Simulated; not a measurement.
Zr3+, 37 electrons, occupied as [Ar] 3d10 4s2 4p5 4d1 5d1 (not the ground configuration).

Calculated with a radial shooting solver on a logarithmic mesh with Libxc functionals: Dirac Kohn-Sham, SOGGA, spin-unpolarised, spherical densities, finite nucleus; open shells fill j = l - 1/2 first; Fermi nuclear charge, rms radius 4.2694 fm.

Energy parts (eV):
part                       energy
total                  -97776.048
kinetic                101044.224
electron-nucleus      -234677.309
Hartree                 38864.672
exchange-correlation    -3007.635

Orbitals (lengths in bohr, moments of r in powers of bohr):
| orbital | occ. | eigenvalue (eV) | <1/r> |
|---|---|---|---|
| 1s1/2 | 2 | -17844.18 | 41.24 |
| 2s1/2 | 2 | -2505.521 | 9.337 |
| 2p1/2 | 2 | -2297.390 | 9.313 |
| 2p3/2 | 4 | -2211.607 | 8.910 |
| 3s1/2 | 2 | -442.4181 | 3.160 |
| 3p1/2 | 2 | -364.9082 | 3.056 |
| 3p3/2 | 4 | -351.2281 | 2.960 |
| 3d3/2 | 4 | -214.4220 | 2.758 |
| 3d5/2 | 6 | -211.9192 | 2.733 |
| 4s1/2 | 2 | -90.1719 | 1.147 |
| 4p1/2 | 2 | -68.6349 | 1.039 |
| 4p3/2 | 3 | -66.6787 | 1.014 |
| 4d3/2 | 1 | -34.8193 | 0.7719 |
| 4d5/2 | 0 | -34.5933 | 0.7670 |
| 4f5/2 | 0 | -12.7331 | 0.3271 |
| 4f7/2 | 0 | -12.7313 | 0.3269 |
| 5s1/2 | 0 | -27.7578 | 0.4697 |
| 5p1/2 | 0 | -22.3006 | 0.4059 |
| 5p3/2 | 0 | -21.9545 | 0.3984 |
| 5d3/2 | 1 | -14.5342 | 0.3053 |
| 5d5/2 | 0 | -14.4911 | 0.3045 |

The highest occupied level is 5d3/2 at -14.534 eV. The configuration is held as typed, so some empty levels lie below it. The density falls to 0.001 e/bohr^3 at r = 4.76 bohr.

Timing: the calculation behind this needed 0.16 s of wall time on one thread (processor not recorded).
